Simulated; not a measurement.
Po XXVIII, 57 electrons, occupied as [Kr] 4d10 4f11 (the NIST ground configuration). All-electron calculation, Dirac Kohn-Sham, LB94 model potential, spin-unpolarised, spherical densities, finite nucleus; open shells fill j = l - 1/2 first; Fermi nuclear charge, rms radius 5.5628 fm. Program: a radial shooting solver on a logarithmic mesh with Libxc functionals.

Spin-orbit splittings of the eigenvalues, e(l+1/2) - e(l-1/2), with zeta = 2 splitting/(2l+1) and mean radii in bohr:

shell  occ.  splitting (eV)  zeta (eV)  <r> j=l-1/2  <r> j=l+1/2
2p        6            2476       1651      0.05277      0.06195
3p        6           557.8      371.8       0.1581       0.1746
3d       10           118.2      47.28       0.1513       0.1563
4p        6           144.1      96.09       0.3633       0.3956
4d       10           27.89      11.16       0.3930       0.4026
4f       11           7.182      2.052       0.3891       0.3936

Run time: the run behind this took 0.1 s of wall time on one thread (processor not recorded).
